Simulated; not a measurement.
## Reading a saddle point

A first-order saddle point of CH8OSi2, singlet, PBE0-D4/def2-TZVP, with one imaginary mode of 1445i cm⁻¹:

```xyz
12
angstrom
Si 1.3113 -0.9096 0.0149
C 1.5186 0.9569 0.1275
H 0.0899 -1.6360 -0.8558
O -0.5902 -1.1769 0.0221
Si -1.9027 -0.1795 -0.2374
H 1.6609 -1.3934 1.3936
H 2.5837 1.1835 0.2419
H 1.0039 1.3673 1.0011
H 1.1683 1.4686 -0.7709
H -1.7042 0.5931 -1.4905
H -2.0260 0.7513 0.9105
H -3.1137 -1.0251 -0.3569
```

Program: an electronic-structure code. Basis: def2-TZVPP and def2-QZVPP. Cores are frozen in the correlated methods. Extrapolation: Hartree–Fock as exp(−7.88 √X), correlation as X^−2.97.

**Question.** Which contacts change along the imaginary mode, and what lies on either side? (A judgement: the text doesn't fix the answer.)

**Answer.** Computed: The step is CH₄Si ([CH3][SiH]) + SiH₄O ([OH][SiH3]) → CH₈OSi₂ ([CH3][SiH2][O][SiH3]), with the molecules in contact on both sides. Shortening one way: Si1–H3, Si1–O4; lengthening the same way: H3–O4.
| pair | one side (Å) | saddle (Å) | other side (Å) |
| --- | --- | --- | --- |
| Si1–H3 | 2.55 | 1.67 | 1.49 |
| Si1–O4 | 2.05 | 1.92 | 1.64 |
| H3–O4 | 0.96 | 1.20 | 2.55 |

**Question.** Which side is lower, and how far does the saddle lie above each? (To be estimated.)

**Answer.** By the calculation: The side with Si1–H3, Si1–O4 short is lower by 69.78 kcal/mol; the saddle lies 87.35 kcal/mol above it and 17.57 kcal/mol above the other (CCSD(T) at an estimated basis limit (MP2 extrapolated from triple and quadruple zeta, plus CCSD(T) − MP2 in triple zeta); electronic energies).

No T1 diagnostic of these runs exceeds 0.014. The restricted Hartree–Fock reference is unstable towards an unrestricted one at one or more of these structures.

Losses and insertions of silylenes and their heavier kin drive the gas-phase chemistry of silicon and germanium vapour deposition.

Labels in which every atom is bracketed show which atoms are joined, not bond orders.

For scale, one of the runs: CCSD(T)/def2-TZVPP, 258 basis functions, launched by `dft run in.yaml --threads 4 --pin off --events-out ev --progress --plain --max-ram 9574MiB`. Time: 4.4 min of wall clock on 4 CPU threads of an AMD EPYC; the host was shared. Peak host memory: 5.6 GiB.
